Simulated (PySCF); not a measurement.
**Telling isomers of C5H4F3OP apart by NMR**

Computed data (PySCF 2.14.0 with density-fitted response routines): shieldings: GIAO PBE0/pcSseg-1, GFN2-xTB structure. In vacuum, non-relativistic Hamiltonian, fast rotation and ring inversion assumed for equivalent nuclei, one conformer.

Chemical shifts δ = σref − σ; TMS for 1H, 13C, all at this level. Splittings of carbon signals by F and P are missing where no couplings were computed. Where no couplings were computed, multiplicities follow the n + 1 count of equivalent neighbours, and m marks all less simple cases (inequivalent or close neighbours, rings, F or P nearby). Shifts are as computed. Against solution values, carbons near 30 ppm lie about +3 ppm off and those near 130 ppm about +5 ppm. Of 1211 compounds with measured shifts, 218 miss one by over three times the rms of a fit or turn the order of signals round; such compounds aren't used in these exercises.

(1) Tabulate the signals of `Cc1occ(C(F)(F)F)p1`, `Cc1ocpc1C(F)(F)F`, `Cc1cpc(C(F)(F)F)o1`, `Cc1oc(C(F)(F)F)cp1` and their relative energies.

(2) What is the quickest way to tell Cc1occ(C(F)(F)F)p1 from Cc1cpc(C(F)(F)F)o1?

(3) What is the quickest way to tell Cc1occ(C(F)(F)F)p1 from Cc1oc(C(F)(F)F)cp1?

(4) What is the quickest way to tell Cc1ocpc1C(F)(F)F from Cc1oc(C(F)(F)F)cp1?

Results:

(1) 
| SMILES | carbon types | δC | δH | E rel. (kcal/mol) |
| --- | --- | --- | --- | --- |
| Cc1occ(C(F)(F)F)p1 | 3×C 1×CH 1×CH3 | 208.4, 151.8, 145.3, 133.4, 21.4 | 8.27 (m, 1H), 3.01 (m, 3H) | 1.2 |
| Cc1ocpc1C(F)(F)F | 3×C 1×CH 1×CH3 | 187.3, 168.2, 136.9, 134.2, 16.7 | 8.74 (m, 1H), 2.82 (s, 3H) | 0.0 |
| Cc1cpc(C(F)(F)F)o1 | 3×C 1×CH 1×CH3 | 191.3, 166.6, 131.2, 130.9, 18.6 | 7.12 (m, 1H), 2.65 (s, 3H) | 3.1 |
| Cc1oc(C(F)(F)F)cp1 | 3×C 1×CH 1×CH3 | 210.4, 154.5, 136.7, 128.4, 22.1 | 7.75 (m, 1H), 2.91 (m, 3H) | 1.6 |

Energies are electronic energies at PBE0/pcSseg-1 on these geometries, without zero-point or thermal terms, each for the one conformer computed, which needn't be the lowest.

(2) Both give the same number of carbon signals, with the same numbers of each carbon type, so the positions decide. The first has an aromatic CH next to the ring oxygen at 151.8 ppm, the second a substituted aromatic carbon next to the ring oxygen (C) at 166.6 ppm. Their most deshielded carbons lie at 208.4 and 191.3 ppm. In the proton spectra the most deshielded non-exchanging signals are 8.27 (m, 1H) and 7.12 (m, 1H).

(3) Both give the same number of carbon signals, with the same numbers of each carbon type, so the positions decide. The first has an aromatic CH next to the ring oxygen at 151.8 ppm, the second an aromatic CH at 136.7 ppm. Their most deshielded carbons lie at 208.4 and 210.4 ppm. In the proton spectra the most deshielded non-exchanging signals are 8.27 (m, 1H) and 7.75 (m, 1H).

(4) Both give the same number of carbon signals, with the same numbers of each carbon type, so the positions decide. The first has an aromatic CH next to the ring oxygen at 187.3 ppm, the second an aromatic CH at 136.7 ppm. Their most deshielded carbons lie at 187.3 and 210.4 ppm. In the proton spectra the most deshielded non-exchanging signals are 8.74 (m, 1H) and 7.75 (m, 1H).

Timing: 4 timed runs behind this (PBE0/pcSseg-1 NMR shielding; inputs of 14 atoms) needed 31 to 93 s of wall time each, on one thread of Arm Neoverse V1 or Arm Neoverse V2 (where recorded). Some hosts were shared with other jobs.
